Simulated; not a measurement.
All-electron atom: Pa V in [Rn] 5f1. Method: Dirac Kohn-Sham, PBE, spin-unpolarised, spherical densities, point nucleus; open shells are shared between the two j in proportion to 2j + 1; computed with a radial shooting solver on a logarithmic mesh with Libxc functionals.

Spin-orbit splittings of the eigenvalues, e(l+1/2) - e(l-1/2), with zeta = 2 splitting/(2l+1) and mean radii in bohr:

| shell | occ. | splitting (eV) | zeta (eV) | <r> j=l-1/2 | <r> j=l+1/2 |
|---|---|---|---|---|---|
| 2p | 6 | 3628 | 2418 | 0.04660 | 0.05670 |
| 3p | 6 | 833.4 | 555.6 | 0.1406 | 0.1588 |
| 3d | 10 | 170.0 | 67.98 | 0.1370 | 0.1424 |
| 4p | 6 | 216.1 | 144.0 | 0.3242 | 0.3605 |
| 4d | 10 | 39.83 | 15.93 | 0.3579 | 0.3688 |
| 4f | 14 | 10.27 | 2.934 | 0.3596 | 0.3651 |
| 5p | 6 | 50.38 | 33.59 | 0.7110 | 0.7896 |
| 5d | 10 | 7.475 | 2.990 | 0.8877 | 0.9155 |
| 5f | 1 | ? | ? | 1.377 | 1.403 |
| 6p | 6 | 9.146 | 6.097 | 1.633 | 1.822 |

Estimate the 5f splitting.

Answer. 0.8516 eV (zeta = 0.2433 eV).

Run time: the calculation behind this needed 0.28 s of wall time on one thread (processor not recorded).
